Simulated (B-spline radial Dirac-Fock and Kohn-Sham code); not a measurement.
## Internal conversion coefficients of Ds at 158 keV

Z = 110 (darmstadtium), transition energy 158 keV. Method: a Dirac-Hartree-Slater potential of the neutral atom with a Latter tail (no hole, which puts coefficients of high multipoles low close above an edge), finite nucleus with surface currents. Computed with a radial B-spline solver. The K shell is not open to conversion at this energy. Subshells that would emit electrons below 1 keV are left out.

```tsv
subshell	electron energy (keV)	E1	E2	E5	M3	M5
L1	121.08	0.0216	0.451	221	156	3370
L2	121.99	0.0184	4.14	3560	26.9	799
L3	131.86	0.0100	1.54	876	193	22400
M1	148.13	0.00530	0.149	125	54.6	1870
M2	148.59	0.00441	1.20	1630	10.2	425
M3	150.97	0.00266	0.483	327	68.1	10600
M4	151.71	0.000229	0.00929	527	1.33	327
M5	152.13	0.000224	0.00267	279	0.772	1560
N1	155.20	0.00153	0.0472	45.0	17.4	662
N2	155.43	0.00126	0.357	544	3.23	147
N3	156.11	0.000774	0.146	104	21.3	3540
N4	156.46	7.68e-05	0.00326	198	0.487	126
N5	156.58	7.50e-05	0.000901	104	0.280	597
N6	157.05	1.13e-06	1.18e-05	1.16	0.00120	2.74
N7	157.08	1.32e-06	1.17e-05	1.38	3.96e-05	3.56
total		0.0679	8.72	8890	569	48100
```

Question: For a pure M3 transition, what fraction of decays emits a photon?

Answer: 1/(1 + α) = 0.00175 with the total α = 569; the total includes the outer subshells that are not listed.
